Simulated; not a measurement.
hydrogen chloride (HCl), singlet, geometry from GFN2-xTB.

The input:
Input:
```yaml
crystal:
  periodic: [false, false, false]
  atoms:
    - {symbol: Cl, position_ang: [-0.00000000, -0.00000000, -0.07094563]}
    - {symbol: H, position_ang: [0.00000000, 0.00000000, 1.20607566]}
basis:
  gaussian:
    orbitals: 6-31G
magnetization: {spin_polarized: false}
correlation: {method: bccd_t}
```

Problem. What is the computed number of basis functions (BCCD(T)/6-31G)?

Solution. 15

Problem. What is the computed coupled-cluster correlation energy (without the perturbative part) (BCCD(T)/6-31G)?

Solution. -0.0574 Eh

Problem. Give the total energy at the level BCCD(T)/6-31G.

Solution. -460.0949 Eh

Problem. What MP2 correlation energy does BCCD(T)/6-31G give?

Solution. -0.0480 Eh
